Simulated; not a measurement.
Reaction (redistribution): `CB[SiH]([SiH3])Cl` + `[AlH2]/[CH]=C/Cl` → `CB/C=C/Cl` + `[AlH2][SiH]([SiH3])Cl`

Gas-phase electronic energies from the program, PBE0-D4/def2-TZVP geometries. CCSD(T)/CBS adds triple-zeta CCSD(T) − MP2 to the extrapolated MP2 energy (def2 sets, frozen cores). Double bonds are as drawn, so ΔE can hold a change between cis and trans. Each species was taken in one conformer, which may not be the lowest.

| species | MP2/CBS(def2) energy (Eh) |
| --- | --- |
| `CB[SiH]([SiH3])Cl` | -1105.51350 |
| `[AlH2]/[CH]=C/Cl` | -780.19307 |
| `CB/C=C/Cl` | -602.23201 |
| `[AlH2][SiH]([SiH3])Cl` | -1283.48419 |

Problem. Work out ΔE.

Solution. ΔE = (-602.23201) + (-1283.48419) − (-1105.51350) − (-780.19307) = -0.00963 Eh = -25.3 kJ/mol. CCSD(T)/CBS gives -27.3 kJ/mol.

Largest T1 diagnostic among the species: 0.012.

Wall times of runs on species here: PBE0-D4/def2-TZVP vibrational analysis (2 runs), 97 s to 4.3 min each. They ran on 2 threads of Arm Neoverse V1 or Arm Neoverse V2. Shared hosts; development build.
